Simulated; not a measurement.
The numbers below are computed, except where a source is named.
Task: Coulomb parameter of the 5f shell of the nobelium ion No2+ in the model configuration [Rn] 5f12 6d2, as a second difference U = [E(n + 1) + E(n - 1) - 2 E(n)] / (1)^2 with all orbitals relaxed. "Bare": the charge of the atom changes with n. "Screened": the 6d shell takes up the change at fixed total charge, which measures U(5f,5f) + U(6d,6d) - 2 U(5f,6d). Level of theory: scalar-relativistic Kohn-Sham, PBE, spin-unpolarised, spherical densities, finite nucleus; Fermi nuclear charge, rms radius 5.9 fm (estimated from 0.836 A^(1/3) + 0.57 fm) (a radial shooting solver on a logarithmic mesh with Libxc functionals). Estimate both.

Result: U(bare) = 15.254 eV, U(screened by 6d) = 3.631 eV, against the Slater integral F0(5f,5f) = 25.132 eV with frozen orbitals.

Run times: 5 timed runs behind this took 0.19 to 0.21 s of wall time each (median 0.2 s), on one thread (processor not recorded).
